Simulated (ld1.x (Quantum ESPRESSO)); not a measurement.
# mendelevium (Md): excitation energies, all-electron against ultrasoft

mendelevium, ultrasoft, made with ld1.x (Quantum ESPRESSO) 7.5 (BLYP, scalar-relativistic). Core [Xe] 4f14 5d10, reference 5f13 6s2 6p6 6d0 7s1 7p0 (charge +1). Waves: 6s (bound): rcut 1.55, rcutus 1.90 bohr; 7s (bound): rcut 1.55, rcutus 1.90 bohr; 6p (bound): rcut 2.05, rcutus 2.60 bohr; 7p (bound, empty): rcut 2.05, rcutus 2.60 bohr; 6d (bound, empty): rcut 2.45, rcutus 3.10 bohr; 6d channel at 0.05 Ry: rcut 2.45, rcutus 3.10 bohr; 5f (bound): rcut 0.75, rcutus 0.95 bohr; 5f channel at 3.85 Ry: rcut 0.75, rcutus 0.95 bohr. Local part: all-electron potential smoothed inside 1.05 bohr (lloc = -2). Core correction: Bessel-smoothed model core inside 0.85 bohr. Augmentation charge: PSQ, inside the norm-conserving radii.

Energies are relative to the spin-unpolarised reference configuration 5f13 6s2 6p6 6d0 7s1 7p0; without spin polarisation the order of configurations can differ from experiment. Not all tests gave a result: test run stopped at test 5 of 7 (negative rho), 1 before it not solved. Left out of the table: 5f12 6s2 6p6 6d0 7s0 7p0 (solver errors, printed error -3818 eV).

Its overlap operator is not positive definite in a basis up to 400 Ry (lowest eigenvalue s -0.30, p -0.37), so the file is unfit for use: the generalised eigenproblem breaks down once the basis is large enough, and its test numbers describe a broken file.

```tsv
valence configuration	charge	ΔE all-electron (eV)	error AE − PS (meV)
5f13 6s2 6p6 6d0 7s2 7p0	0	-6.816	+1.6
5f13 6s2 6p6 6d0 7s0 7p0	+2	12.940	-23
5f13 6s2 6p6 6d0.5 7s1.5 7p0	0	-4.955	-2.6
```

Levels in the configuration 5f13 6s2 6p6 6d0 7s0 7p0:

| level | all-electron (eV) | pseudo (eV) |
| --- | --- | --- |
| 5f | -20.160 | -20.180 |
| 6s | -76.928 | -77.028 |
| 6p | -40.075 | -40.142 |

The ghost test of this file was not conclusive.

The calculation behind this took 6.5 s on one thread (processor not recorded).
